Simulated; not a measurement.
Consider the ligand exchange at the Si–C bond: `C[SiH2]C(F)S` + NH₃ → `C[SiH2]N` + `FCS`.

Gas-phase electronic energies from the program, PBE0-D4/def2-TZVP geometries. CCSD(T)/CBS adds triple-zeta CCSD(T) − MP2 to the extrapolated MP2 energy (def2 sets, frozen cores). This one scheme is used for every species. DFT in def2-TZVPP. B3LYP here is the variant with VWN-RPA as its local correlation; programs differ in this. HSE06 is defined as in plane-wave codes. One conformer a species, not always the lowest.

`C[SiH2]C(F)S`:

Cartesian coordinates in Å:
```
C -1.259 1.003 -0.009
Si 0.423 0.546 0.657
C 1.180 -0.886 -0.343
F 1.471 -0.445 -1.632
S 0.175 -2.367 -0.359
H -1.209 1.181 -1.086
H -2.002 0.227 0.184
H -1.610 1.921 0.468
H 1.354 1.701 0.547
H 0.357 0.107 2.075
H 2.124 -1.210 0.110
H -1.005 -1.778 -0.612
```

NH₃:

Z-matrix (Å, degrees):
```
N
H 1 1.013
H 1 1.013 2 107.1
H 1 1.013 2 107.1 3 -114.5
```

`C[SiH2]N`:

Cartesian coordinates in Å:
```
C -0.277 -1.021 0.915
Si 0.034 -0.100 -0.684
N 0.361 1.583 -0.545
H -0.475 -2.079 0.716
H -1.141 -0.612 1.445
H 0.588 -0.960 1.581
H -1.172 -0.237 -1.547
H 1.209 -0.715 -1.359
H -0.374 2.234 -0.323
H 1.249 1.907 -0.199
```

`FCS`:

Z-matrix (Å, degrees):
```
C
S 1 1.789
F 1 1.375 2 113.1
H 1 1.090 2 110.8 3 121.5
H 1 1.092 2 106.3 3 -118.9
H 2 1.342 1 96.6 3 -76.4
```

```csv
level,ΔE (eV)
revPBE-D4,-0.48
B3LYP-D4,-0.59
HSE06-D4,-0.56
r2SCANh,-0.61
CAM-B3LYP,-0.69
SCS-MP2/def2-TZVPP,-0.65
CCSD/def2-TZVPP,-0.63
HF/def2-QZVPP,-0.85
```

(1) What does CCSD(T)/CBS give? (An estimate is asked.)

Largest T1 diagnostic among the species: 0.012.

Answers

(1) The calculation gave: -0.58 eV. The listed levels differ from it by 0.10, -0.01, 0.02, -0.03, -0.11, -0.07, -0.05, -0.27 eV.

From r2SCAN to r2SCAN0 (25 % exact exchange), in def2-TZVPP and without D4, ΔE moves by −0.04 eV. In def2-TZVPP, CCSD(T) changes the Hartree–Fock value by +0.25 eV (the triples alone add +0.04 eV) and MP2 changes it by +0.24 eV. The D4 term adds +0.09 eV with B3LYP and +0.05 eV with PBE0; it sums over pairs of atoms, weighted by their polarisabilities, and B3LYP, whose exchange is more repulsive, gets the larger term.

CCSD(T)/CBS has its own doubt, a few kJ/mol and more with outer-core shells, so smaller differences from it don't rank the levels.

Wall times of runs on species here (4 to 12 atoms): PBE-D4/def2-TZVPP single point (4 runs), 1.1 to 2.6 s each; PBE0-D4/def2-TZVPP single point (4 runs), 0.46 to 2.5 s each; B3LYP-D4/def2-TZVPP single point (4 runs), 0.83 to 4.1 s each; PBE0-D4/def2-TZVP relaxation (4 runs), 2.4 to 20 s each; MP2/def2-QZVPP single point (3 runs), 7 to 18 s each; PBE0-D4/def2-TZVP vibrational analysis (4 runs), 7.5 s to 3.7 min each. They ran on 2 to 4 threads of various AMD EPYC, Arm Neoverse and Intel Xeon processors (where recorded). Some hosts were shared, and the program was a development build.
